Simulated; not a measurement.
Input (RI-MP2/aug-cc-pVTZ): A basis named .json is the Basis Set Exchange file of that set.

Input:
```yaml
crystal:
  periodic: [false, false, false]
  atoms:
    - {symbol: As, position_ang: [-0.00000000, -0.00000000, -1.10258261]}
    - {symbol: As, position_ang: [0.00000000, 0.00000000, 1.10258261]}
basis:
  gaussian:
    orbitals: aug-cc-pVTZ
    fitting: {mean_field: def2-universal-jkfit, correlation: aug-cc-pVTZ-RIFIT.json}
total_charge: -1
magnetization: {spin_polarized: true, initial_magnetization: 1}
correlation: {method: mp2, electrons: outside_noble_gas}
```

Output:

```
WARN dft: RAYON_NUM_THREADS=1 ignored (pool sized by the plan → 1); use --threads N
Functional definition: HF
integrals: 0.06 GiB planned
532 factors; integrals over basis functions are off by at most 2.8e-1 eV
382 factors; integrals over basis functions are off by at most 1.3e2 eV
mean field: 0.42 GiB planned
mean field evaluation 1: about -121593.5846 eV, gradient 9.6e0 eV
mean field evaluation 2: about -121594.2704 eV, gradient 6.0e0 eV
mean field evaluation 4: about -121594.4687 eV, gradient 4.7e-1 eV
mean field evaluation 8: about -121594.4740 eV, gradient 1.4e-2 eV
mean field evaluation 16: about -121594.5811 eV, gradient 7.4e-1 eV
mean field evaluation 32: about -121592.5368 eV, gradient 1.0e1 eV
mean field evaluation 64: about -121594.5963 eV, gradient 7.9e-1 eV
mean field evaluation 96: about -121594.4307 eV, gradient 1.4e0 eV
mean field -121594.72199546 eV, -4468.5236134703 hartree, gradient 1.1e-6 eV, S^2 1.334891; 14 other end points of the search recorded, 0 dependent functions left out
28 core orbitals not correlated
reference -121594.72199546 eV, -4468.5236134703 hartree; 6, 5 occupied and 84, 85 virtual orbitals, 382 factors
second order -6.31372988 eV of doubles, -0.00000000 eV of singles
Total energy: -121601.03572534 eV, -4468.7556387638 hartree
```

The determinant is spin-contaminated: <S^2> is 1.33 against 0.75 for a pure state.
